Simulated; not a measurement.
C6H6O3 can be A, `Oc1ccc(O)c(O)c1`, or B, `COC(=O)c1ccco1`.

Computed with an electronic-structure code on PBE0-D4/def2-TZVP structures; ΔE is electronic, products minus reactants. CBS: MP2 limit from def2 TZ/QZ plus the TZ coupled-cluster correction, frozen cores. DFT in def2-TZVPP. B3LYP here is the variant with VWN-RPA as its local correlation; programs differ in this. Each species was taken in one conformer, which may not be the lowest.

Which isomer does CCSD(T)/CBS put lower? Give the gap. (An estimate is asked.)

The program gave: A, by 13.1 kcal/mol.

Give E(B) − E(A) in kcal/mol with LDA (SPW92), MP2/def2-TZVPP, B3LYP-D4, B3LYP, HF/def2-TZVPP, CCSD(T)/def2-SVP, CCSD(T)/def2-TZVPP. (Estimate.)

The program gave: LDA (SPW92) 16.3, MP2/def2-TZVPP 13.5, B3LYP-D4 12.0, B3LYP 10.4, HF/def2-TZVPP 8.0, CCSD(T)/def2-SVP 4.6, CCSD(T)/def2-TZVPP 10.7. None reverses the order clearly.

Does the order hold for the free energy at 298.15 K (harmonic terms from PBE0-D4)? (Best estimate.)

Computed: Yes: G(B) − G(A) = +12.6 kcal/mol, for one conformer each.

Largest T1 diagnostic: 0.015.

From BLYP to BHLYP (50 % exact exchange), in def2-TZVPP and without D4, E(B) − E(A) moves by +3.8 kcal/mol. The D4 term adds +1.7 kcal/mol with B3LYP and +0.9 kcal/mol with PBE0; it sums over pairs of atoms, weighted by their polarisabilities, and B3LYP, whose exchange is more repulsive, gets the larger term.

Wall times of runs on species here (15 atoms): CCSD(T)/def2-SVP single point (2 runs), 6.5 to 7 s each; PBE0-D4/def2-TZVPP single point (2 runs), 7 to 8 s each; PBE0-D4/def2-TZVP relaxation (2 runs), 21 to 29 s each; PBE0-D4/def2-TZVP vibrational analysis (2 runs), 2.6 to 4.4 min each. They ran on one NVIDIA H100 GPU, with 2 threads of AMD EPYC 7R13. The hosts and some GPUs were shared with other jobs. The program was a development build.
